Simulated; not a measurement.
Np33+, configuration [Kr] 4d10 4f13 5d1 (not the ground configuration). Calculated with a radial shooting solver on a logarithmic mesh with Libxc functionals: Dirac Kohn-Sham, BLYP, spin-unpolarised, spherical densities, finite nucleus; open shells fill j = l - 1/2 first; Fermi nuclear charge, rms radius 5.7436 fm.

X-ray form factor f0, the Fourier transform of the density (f0(0) = 60):

| sin(theta)/lambda (1/angstrom) | f0 (electrons) |
|---|---|
| 0.05 | 59.910 |
| 0.1 | 59.642 |
| 0.15 | 59.200 |
| 0.2 | 58.591 |
| 0.25 | 57.823 |
| 0.3 | 56.908 |
| 0.4 | 54.689 |
| 0.5 | 52.049 |
| 0.6 | 49.113 |
| 0.8 | 42.821 |
| 1 | 36.622 |
| 1.25 | 29.798 |
| 1.5 | 24.425 |
| 2 | 17.806 |

The calculation behind this took 0.09 s of wall time on one thread (processor not recorded).
